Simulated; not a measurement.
`CC[SiH3]` and `CC([SiH3])CCl` differ in one atom or group.

PBE0-D4/def2-TZVP geometries, multiplicity 1. Each molecule was computed in one conformer, which needn't be the lowest.

```
                                      property  `CC[SiH3]`
           HOMO energy (B3LYP/def2-TZVPP) / eV       -8.32
           HOMO–LUMO gap (PBE/def2-TZVPP) / eV        7.15
size of the dipole moment (PBE/def2-TZVPP) / D        0.94
         HOMO energy (ωB97M-V/def2-TZVPP) / eV      -10.77
         LUMO energy (ωB97M-V/def2-TZVPP) / eV        2.19
         HOMO–LUMO gap (B3LYP/def2-TZVPP) / eV        8.76
```

(1) Give the same properties after the change, and the shifts. (Best estimate.)

Results:

(1) The calculation gave: 
| property | `CC([SiH3])CCl` | shift |
| --- | --- | --- |
| HOMO energy (B3LYP/def2-TZVPP) / eV | -8.01 | 0.31 |
| HOMO–LUMO gap (PBE/def2-TZVPP) / eV | 6.25 | -0.90 |
| size of the dipole moment (PBE/def2-TZVPP) / D | 1.35 | 0.41 |
| HOMO energy (ωB97M-V/def2-TZVPP) / eV | -10.51 | 0.26 |
| LUMO energy (ωB97M-V/def2-TZVPP) / eV | 1.98 | -0.21 |
| HOMO–LUMO gap (B3LYP/def2-TZVPP) / eV | 8.08 | -0.68 |

With PBE0 the HOMO rises by 0.26 eV and the LUMO falls by 0.39 eV, so the gap narrows by about 0.65 eV. PBE moves the HOMO by 0.34 eV and ωB97M-V by 0.26 eV. Dipoles are sizes alone; their direction can turn.

B3LYP here is the variant with VWN-RPA as its local correlation; programs differ in this.

Positive LUMOs are unbound, so they and the gaps depend on the basis.

Wall times of runs on species here (11 to 14 atoms): PBE0-D4/def2-TZVPP single point (2 runs), 2.4 to 3.8 s each on 2 to 4 threads; B97M-V/def2-TZVPP single point, 8 s on 2 threads; PBE0-D4/def2-TZVP relaxation (2 runs), 15 to 22 s each on 2 to 4 threads; PBE0-D4/def2-TZVP vibrational analysis, 1.7 min on 2 threads. The processor was Arm Neoverse V2 (where recorded). Some hosts were shared, so the times are rough. The program was a development build.
